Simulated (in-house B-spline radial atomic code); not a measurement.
Whole-atom quantities along the 85-electron series, configuration 1s2 2s2 2p6 3s2 3p6 3d10 4s2 4p6 4d10 4f14 5s2 5p6 5d10 5f5/2(5) 6s2. Breit and QED terms are first order and not part of the total energy; the density at the nucleus is averaged over the nuclear charge. Computed with a radial B-spline atomic code at the basis-set limit: Dirac-Hartree-Fock, jj configuration that fills j = l - 1/2 first, finite nuclei.

For ions that NIST doesn't list, the configuration is carried over from the isoelectronic series.

```tsv
ion	Z	E/Z² (Eh)	Σ<r²> (bohr²)	n(0)/Z³ (bohr⁻³)	Lamb diamagnetic shielding (ppm)	repulsion over attraction	Breit energy (eV)	vacuum polarisation (eV)
Bh22+	107	-3.6334	14.348	15.413	18422.4	0.11519	1751.42	-567.4
Hs23+	108	-3.6562	13.78	16.378	18780.4	0.11376	1816.14	-606.15
Mt24+	109	-3.6792	13.248	17.267	19145.7	0.11233	1882.87	-646.95
Ds25+	110	-3.7025	12.747	18.268	19521.7	0.11089	1951.92	-690.99
Rg26+	111	-3.7262	12.275	19.431	19909.7	0.10944	2023.46	-738.86
Cn27+	112	-3.7501	11.83	20.622	20308.2	0.10798	2097.43	-789.98
Fl29+	114	-3.7991	11.01	23.299	21142.3	0.10504	2253.31	-904.31
Mc30+	115	-3.8242	10.632	24.855	21580.5	0.10356	2335.56	-968.62
Lv31+	116	-3.8497	10.274	26.451	22031.9	0.10207	2420.72	-1037.4
Ts32+	117	-3.8757	9.9326	28.228	22499.8	0.10057	2509.13	-1112.04
Og33+	118	-3.9022	9.6082	30.148	22984.3	0.099064	2600.89	-1192.65
```

Problem. With what power of Z does the column «vacuum polarisation (eV)» change over this range?

Solution. A fit of the logarithm of its size against log Z from Z = 107 to 118 has slope 7.59.

Cost: 11 timed runs behind this needed 0.82 to 1.4 s of wall time each (median 0.99 s), on one thread (processor not recorded).
